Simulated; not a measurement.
Born–Oppenheimer molecular dynamics of B$_{2}$Cl$_{2}$H$_{4}$ (8 atoms, charge 0, multiplicity 1). It starts from a relaxed structure.

Level of theory: RKS PBE0-D4/STO-3G.

- ensemble: NVT, Langevin thermostat
- time step: 0.5 fs
- steps asked: 100
- set temperature: 300 K
- friction: 0.05 /fs
- temperature schedule: 25 steps to 300 K, then 75 steps to 900 K
- seed: 867866

First frame:

```xyz
8
Properties=species:S:1:pos:R:3
B -0.367 1.212 -0.464
Cl -1.169 -0.030 0.845
B 0.366 -1.212 0.464
Cl 1.162 0.025 -0.854
H -1.054 1.278 -1.407
H 0.017 2.165 0.094
H 1.055 -1.265 1.407
H -0.010 -2.172 -0.086
```

Question: What does the run give?

Answer: The run went to its last step.

```yaml
steps_done: 100
time_covered: 50 fs
mean_temperature_over_the_second_half: 324 K
spread_of_the_potential_energy_over_the_second_half: 10.1 meV per atom
mean_potential_energy_of_the_second_half_above_the_start: 24.7 meV per atom
```

The schedule's set-point averaged 700 K over the second half and the system 324 K, so it lags behind the ramp. A run of 0.05 ps of so small a system gives no equilibrium averages. Limits of this set-up: minimal basis.

Question: What happens to the structure?

Answer: The same pairs are bonded in the first frame and the last. Pairs count as bonded within 1.25 times the sum of covalent radii (0.12 Å more for H–H). Another seed would give other details.

Question: How do temperature and energy run in time?

Answer: 
| time (fs) | T (K) | potential energy less start (eV) |
| --- | --- | --- |
| 0.0 | 262 | 0.000 |
| 2.5 | 202 | 0.066 |
| 5.0 | 160 | 0.064 |
| 7.5 | 135 | 0.115 |
| 10.0 | 196 | 0.097 |
| 12.5 | 177 | 0.114 |
| 15.0 | 200 | 0.093 |
| 17.5 | 189 | 0.118 |
| 20.0 | 195 | 0.127 |
| 22.5 | 267 | 0.133 |
| 25.0 | 181 | 0.136 |
| 27.5 | 168 | 0.145 |
| 30.0 | 345 | 0.059 |
| 32.5 | 323 | 0.172 |
| 35.0 | 366 | 0.117 |
| 37.5 | 309 | 0.238 |
| 40.0 | 327 | 0.266 |
| 42.5 | 304 | 0.199 |
| 45.0 | 329 | 0.252 |
| 47.5 | 451 | 0.209 |
| 50.0 | 486 | 0.428 |

Time of the run: 57 s on 1 CPU thread of a shared host.
